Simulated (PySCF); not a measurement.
PySCF input file for B(H)(F)2(HOMe) (CH5BF2O), SMILES CO.FBF (of its parts, which are bonded in the computed structure), neutral, multiplicity 1, PBE-D3(BJ)/def2-SVP. The structure is a stationary point at PBE-D3(BJ)/def2-SVP.

```python
import numpy as np
from pyscf import gto, scf, dft, df
from pyscf.hessian import thermo

mol = gto.M(
    atom='''
    B     0.65313015   -0.50843254    0.48296677
    H     1.82170240   -0.82148776    0.28271449
    F     0.42512156    0.48541421    1.40275491
    F    -0.29706909   -1.48638195    0.46573391
    C    -0.98203345    0.93912957   -1.11615205
    O     0.32081925    0.31770328   -1.03516480
    H    -1.10563808    1.70535787   -0.32557146
    H    -1.70865840    0.12450913   -0.95182996
    H    -1.12214925    1.37433977   -2.12405224
    H     1.02226704    0.99174967   -1.13426347
    ''',
    basis='def2-SVP',
    charge=0,
    spin=0,
    max_memory=1600,
    verbose=3,
)
mf = dft.RKS(mol, xc='pbe').density_fit(auxbasis='def2-universal-jkfit')
mf.disp = 'd3bj'
mf.grids.level = 3
mf.conv_tol = 1e-11
mf.max_cycle = 100
mf.kernel()

# analytic Hessian; the response equations are solved on a coarser grid
h, args, fine = mf.Hessian(), (mf.mo_energy, mf.mo_coeff, mf.mo_occ), mf.grids
h.max_memory = max(150, 2.5e-5 * df.make_auxmol(mol, mf.with_df.auxbasis).nao * mol.nelec[0] * (mol.nelec[0] + mol.nao))  # MB; small integral blocks
h1ao = h.make_h1(mf.mo_coeff, mf.mo_occ)
mf.grids = dft.Grids(mol).set(level=1).build(with_non0tab=True)
mo1, mo_e1 = h.solve_mo1(*args, h1ao)
mf.grids = fine
hess = h.hess_elec(*args, mo1, mo_e1, h1ao) + h.hess_nuc()
if mf.do_disp():
    hess += h.get_dispersion()
for i in range(mol.natm):  # the analytic DFT Hessian lacks the response of the grid: restore translational invariance
    hess[i, i] -= hess[i].sum(axis=0)
hess = (hess + hess.transpose(1, 0, 3, 2)) / 2
vib = thermo.harmonic_analysis(mol, hess, imaginary_freq=False)
thermo.dump_normal_mode(mol, vib)
th = thermo.thermo(mf, vib['freq_au'][vib['freq_au'] > 0], 298.15, 101325)
thermo.dump_thermo(mol, th)
g0 = mf.nuc_grad_method().set(verbose=0).kernel()

# dipole derivatives [dipole axis, atom, xyz] from the same response
r, irp = mol.intor('int1e_r'), mol.intor('int1e_irp').reshape(3, 3, mol.nao, mol.nao)
sl, dm0, ok = mol.aoslice_by_atom(), np.array(mf.make_rdm1()), []
dmu = np.einsum('a,xt->xat', mol.atom_charges(), np.eye(3))
for a, (_, _, p0, p1) in enumerate(sl):
    dmu[:, a] += 2 * np.einsum('xtij,ij->xt', irp[:, :, :, p0:p1], dm0.reshape(-1, mol.nao, mol.nao).sum(0)[:, p0:p1])
    for u, c, occ, f in [(mo1, mf.mo_coeff, mf.mo_occ, 4)]:
        dmu[:, a] -= f * np.einsum('tui,xuv,vi->xt', u[a], r, c[:, occ > 0], optimize=True)
L = vib['norm_mode']
ir = 974.8801 * (np.einsum('xat,kat->kx', dmu, L) ** 2).sum(1)       # km/mol
apt = np.einsum('xax->a', dmu) / 3
print('mode   freq/cm-1   IR/(km/mol)')
for k, w in enumerate(vib['freq_wavenumber']):
    print(f'{k + 1:4d} {w:11.2f} {ir[k]:13.3f}')
print('max |gradient| / (hartree/bohr):', abs(g0).max())
print('APT charges:', apt.round(4))
```

Program output:

```
converged SCF energy = -340.356101940386

WARN: DFTD3 does not support analytical Hessian, using finite difference


WARN: Mole.unit (angstrom) is changed to Bohr

Mode                                 0                   1                   2
Irrep
Freq [cm^-1]                       63.0908            147.9692            181.4434
Reduced mass [au]                   3.2541              1.1150              3.6808
Force const [Dyne/A]                0.0076              0.0144              0.0714
Char temp [K]                      90.7736            212.8948            261.0566
Normal mode                   x     y     z       x     y     z       x     y     z
       0   B                 0.00 -0.01  0.00   -0.01 -0.01 -0.00   -0.00  0.01 -0.03
       1   H                -0.02 -0.09 -0.01   -0.00 -0.01  0.01    0.00 -0.04  0.09
       2   F                 0.08 -0.02  0.04   -0.01  0.03 -0.04   -0.04  0.05 -0.06
       3   F                -0.07  0.07 -0.03   -0.00 -0.01  0.03   -0.04  0.04 -0.06
       4   C                -0.05 -0.13 -0.05    0.01  0.00  0.03    0.03 -0.08  0.16
       5   O                 0.04  0.07  0.03    0.01 -0.02 -0.02    0.07 -0.03  0.00
       6   H                -0.23 -0.18 -0.02   -0.13 -0.38  0.39    0.12 -0.06  0.16
       7   H                 0.07 -0.25 -0.15   -0.02 -0.08 -0.49    0.09 -0.10  0.30
       8   H                -0.03 -0.10 -0.04    0.19  0.49  0.22   -0.12 -0.12  0.16
       9   H                -0.06  0.19  0.16   -0.00  0.01  0.09    0.03  0.00  0.01
Mode                                 3                   4                   5
Irrep
Freq [cm^-1]                      299.0181            332.9002            461.2711
Reduced mass [au]                   3.9562              5.7380              6.6036
Force const [Dyne/A]                0.2084              0.3747              0.8278
Char temp [K]                     430.2205            478.9693            663.6664
Normal mode                   x     y     z       x     y     z       x     y     z
       0   B                -0.02 -0.08 -0.00   -0.03  0.04 -0.10    0.00 -0.08  0.17
       1   H                -0.03 -0.11 -0.02   -0.02  0.02 -0.07   -0.00 -0.11  0.25
       2   F                -0.01  0.01 -0.10    0.03  0.04 -0.05    0.05  0.10 -0.00
       3   F                -0.01 -0.08  0.09    0.01 -0.03 -0.03   -0.01 -0.06 -0.10
       4   C                 0.00  0.02  0.00    0.00  0.01 -0.02   -0.02  0.02 -0.01
       5   O                 0.05  0.11  0.00   -0.03 -0.04  0.19   -0.03 -0.01 -0.00
       6   H                -0.03  0.09 -0.06   -0.07  0.05 -0.08   -0.02  0.03 -0.02
       7   H                 0.07 -0.02  0.11   -0.05  0.04 -0.09   -0.05  0.04 -0.01
       8   H                -0.08 -0.09 -0.03    0.20 -0.05 -0.07   -0.02  0.02 -0.01
       9   H                -0.02  0.22  0.31    0.03 -0.10  0.16   -0.06  0.02  0.04
Mode                                 6                   7                   8
Irrep
Freq [cm^-1]                      573.2516            631.0168            955.3273
Reduced mass [au]                   3.8644              1.4555              2.7729
Force const [Dyne/A]                0.7482              0.3415              1.4911
Char temp [K]                     824.7815            907.8927           1374.5033
Normal mode                   x     y     z       x     y     z       x     y     z
       0   B                 0.13 -0.08  0.07   -0.06  0.03 -0.02   -0.01 -0.03  0.07
       1   H                 0.12 -0.15  0.13   -0.08 -0.04 -0.03   -0.03  0.26 -0.45
       2   F                -0.05 -0.05 -0.09    0.02  0.03  0.01   -0.00  0.00 -0.02
       3   F                 0.00  0.08  0.01   -0.02 -0.08  0.01   -0.00  0.01 -0.01
       4   C                -0.02  0.01 -0.00    0.02 -0.02  0.01    0.16 -0.07  0.01
       5   O                -0.03  0.02  0.07    0.03  0.08  0.03   -0.12  0.05  0.00
       6   H                -0.10  0.03 -0.03   -0.09 -0.06  0.04    0.05 -0.06 -0.00
       7   H                -0.04  0.02 -0.07    0.12 -0.12 -0.03    0.13 -0.04  0.00
       8   H                 0.06  0.00 -0.02   -0.04 -0.01  0.02    0.04 -0.05  0.03
       9   H                -0.01 -0.06 -0.35    0.13 -0.16 -0.76   -0.03 -0.04  0.07
Mode                                 9                  10                  11
Irrep
Freq [cm^-1]                     1026.6269           1034.0655           1041.1192
Reduced mass [au]                   2.1566              1.4574              1.2680
Force const [Dyne/A]                1.3392              0.9181              0.8098
Char temp [K]                    1477.0876           1487.7900           1497.9387
Normal mode                   x     y     z       x     y     z       x     y     z
       0   B                -0.13  0.07  0.05    0.08  0.01  0.04   -0.04 -0.06  0.02
       1   H                -0.02  0.18  0.54    0.23  0.67 -0.13   -0.17 -0.34 -0.33
       2   F                 0.04 -0.08 -0.06    0.01 -0.00 -0.02   -0.02  0.02  0.01
       3   F                 0.04  0.03  0.00   -0.07 -0.04 -0.00    0.05  0.04 -0.01
       4   C                 0.03  0.01 -0.00   -0.05  0.05 -0.01   -0.03  0.07 -0.02
       5   O                -0.03  0.01 -0.00    0.05 -0.02  0.01    0.01 -0.02  0.00
       6   H                -0.09 -0.03  0.02   -0.16 -0.00  0.02   -0.26 -0.05  0.06
       7   H                 0.14 -0.09  0.01    0.12 -0.10  0.02    0.28 -0.21  0.03
       8   H                -0.11 -0.02  0.00   -0.16  0.00 -0.02   -0.29 -0.03 -0.02
       9   H                 0.13 -0.14  0.08    0.19 -0.17  0.06    0.33 -0.33  0.15
Mode                                12                  13                  14
Irrep
Freq [cm^-1]                     1107.3979           1132.3014           1280.2781
Reduced mass [au]                   2.1881              1.3169              2.0252
Force const [Dyne/A]                1.5810              0.9948              1.9558
Char temp [K]                    1593.2990           1629.1296           1842.0352
Normal mode                   x     y     z       x     y     z       x     y     z
       0   B                -0.11  0.01  0.11   -0.03  0.01  0.02    0.06  0.16  0.06
       1   H                -0.18  0.13 -0.42   -0.04  0.03 -0.09   -0.09 -0.27 -0.13
       2   F                 0.01 -0.03 -0.05    0.00 -0.01 -0.01   -0.00 -0.03 -0.03
       3   F                 0.04  0.03 -0.01    0.01  0.00 -0.00   -0.03 -0.04 -0.00
       4   C                -0.07 -0.02 -0.01   -0.01  0.02  0.12    0.04  0.06 -0.02
       5   O                 0.09 -0.02  0.03    0.02 -0.02 -0.06   -0.01 -0.06  0.01
       6   H                 0.18  0.02 -0.01   -0.47  0.28 -0.20   -0.15 -0.08  0.09
       7   H                -0.25  0.16  0.03   -0.02 -0.04 -0.27    0.26 -0.11  0.04
       8   H                -0.00  0.13  0.04    0.46 -0.31 -0.08   -0.14 -0.06 -0.05
       9   H                -0.09  0.14 -0.14   -0.01  0.03 -0.02   -0.35  0.29 -0.05
Mode                                15                  16                  17
Irrep
Freq [cm^-1]                     1313.0610           1395.8564           1412.7687
Reduced mass [au]                   1.7817              1.1277              1.0660
Force const [Dyne/A]                1.8099              1.2945              1.2535
Char temp [K]                    1889.2024           2008.3265           2032.6596
Normal mode                   x     y     z       x     y     z       x     y     z
       0   B                -0.07 -0.14 -0.06   -0.02 -0.03  0.01   -0.01 -0.02 -0.02
       1   H                 0.05  0.27  0.08   -0.00  0.06 -0.02    0.01  0.04  0.03
       2   F                 0.00  0.02  0.02    0.00  0.00 -0.00   -0.00  0.01  0.01
       3   F                 0.03  0.04  0.00    0.01  0.01 -0.00    0.00  0.00  0.00
       4   C                 0.04  0.07 -0.01   -0.08  0.03 -0.02    0.03 -0.04 -0.02
       5   O                 0.02 -0.05  0.02   -0.02  0.00 -0.00    0.00 -0.03  0.00
       6   H                -0.14 -0.12  0.15    0.33 -0.03  0.10   -0.40  0.25 -0.34
       7   H                 0.13 -0.02 -0.05    0.44 -0.38  0.27    0.13 -0.04  0.36
       8   H                -0.20 -0.19 -0.09    0.57  0.06 -0.09    0.02  0.59  0.25
       9   H                -0.37  0.33 -0.18   -0.06  0.04 -0.03   -0.11  0.09 -0.04
Mode                                18                  19                  20
Irrep
Freq [cm^-1]                     1434.1414           2499.8312           2988.0770
Reduced mass [au]                   1.0392              1.0939              1.0316
Force const [Dyne/A]                1.2594              4.0276              5.4268
Char temp [K]                    2063.4101           3596.7005           4299.1776
Normal mode                   x     y     z       x     y     z       x     y     z
       0   B                 0.00  0.01  0.01   -0.09  0.02  0.02    0.00 -0.00  0.00
       1   H                -0.01 -0.01 -0.01    0.91 -0.25 -0.16   -0.00  0.00 -0.00
       2   F                 0.00 -0.00 -0.00   -0.00 -0.00 -0.00    0.00 -0.00 -0.00
       3   F                -0.00 -0.00 -0.00    0.00  0.00 -0.00    0.00  0.00 -0.00
       4   C                 0.02  0.01 -0.04    0.00 -0.00 -0.00   -0.03  0.03 -0.00
       5   O                 0.00  0.01 -0.01   -0.00  0.00 -0.00   -0.00  0.00 -0.00
       6   H                -0.40 -0.40  0.30    0.00 -0.00  0.00    0.07 -0.45 -0.47
       7   H                -0.22  0.32  0.53    0.00 -0.00  0.00    0.27  0.31 -0.06
       8   H                 0.30 -0.12 -0.11    0.00 -0.00  0.00    0.07 -0.23  0.55
       9   H                 0.08 -0.06  0.01   -0.01  0.01 -0.00   -0.01 -0.00 -0.00
Mode                                21                  22                  23
Irrep
Freq [cm^-1]                     3091.0220           3126.3921           3680.3928
Reduced mass [au]                   1.1104              1.1062              1.0672
Force const [Dyne/A]                6.2510              6.3706              8.5169
Char temp [K]                    4447.2925           4498.1821           5295.2658
Normal mode                   x     y     z       x     y     z       x     y     z
       0   B                -0.00  0.00  0.00    0.00 -0.00 -0.00    0.00 -0.00  0.00
       1   H                 0.00 -0.00 -0.00   -0.00  0.00  0.00   -0.00  0.00  0.00
       2   F                 0.00 -0.00 -0.00   -0.00 -0.00  0.00   -0.00  0.00 -0.00
       3   F                 0.00 -0.00 -0.00   -0.00  0.00 -0.00    0.00  0.00 -0.00
       4   C                 0.01  0.02  0.09    0.04  0.08 -0.02    0.00 -0.00 -0.00
       5   O                -0.00 -0.00 -0.00   -0.00 -0.00  0.00   -0.04 -0.04  0.01
       6   H                 0.06 -0.46 -0.47    0.02 -0.14 -0.16    0.00 -0.00 -0.00
       7   H                -0.06 -0.07  0.03   -0.56 -0.64  0.13    0.01  0.01 -0.00
       8   H                -0.07  0.27 -0.61    0.04 -0.12  0.31    0.00 -0.00  0.00
       9   H                 0.00  0.00 -0.00    0.00  0.01 -0.00    0.69  0.66 -0.10
temperature 298.1500 [K]
pressure 101325.00 [Pa]
Rotational constants [GHz] 6.73399 3.86784 3.15190
Symmetry number 1
Zero-point energy (ZPE) 0.07110 [Eh]   186669.002 [J/mol]
                           tot       elec      trans        rot        vib
Entropy [J/mol/K]       331.253      0.000    163.683    107.838     59.732
Cv [J/mol/K]             87.721      0.000     12.472     12.472     62.778
Cp [J/mol/K]             96.035      0.000     20.786     12.472     62.778
Internal energy [J/mol]                      3718.434   3718.434 196254.832
Internal energy [Eh]   -340.27852  -340.35610
Enthalpy [J/mol]                             6197.391   3718.434 196254.832
Enthalpy [Eh]          -340.27758
Gibbs free energy [J/mol]                  -42604.773 -28433.360 178445.849
Gibbs free energy [Eh] -340.31519
mode   freq/cm-1   IR/(km/mol)
   1       63.09         2.358
   2      147.97         1.661
   3      181.44         0.926
   4      299.02        25.455
   5      332.90        60.963
   6      461.27        62.689
   7      573.25        31.028
   8      631.02       102.992
   9      955.33       197.251
  10     1026.63        18.311
  11     1034.07        22.518
  12     1041.12        41.085
  13     1107.40        98.328
  14     1132.30         6.926
  15     1280.28       184.721
  16     1313.06       144.931
  17     1395.86         2.253
  18     1412.77         1.344
  19     1434.14        11.827
  20     2499.83       235.154
  21     2988.08        21.604
  22     3091.02         9.126
  23     3126.39         0.633
  24     3680.39        79.490
max |gradient| / (hartree/bohr): 0.00039674748574274635
APT charges: [ 1.4261 -0.2768 -0.5943 -0.5884  0.3509 -0.6553  0.0089  0.0576 -0.0048
  0.2759]
```

The calculation finished and met its thresholds.

Cost: roughly 70 core-seconds.
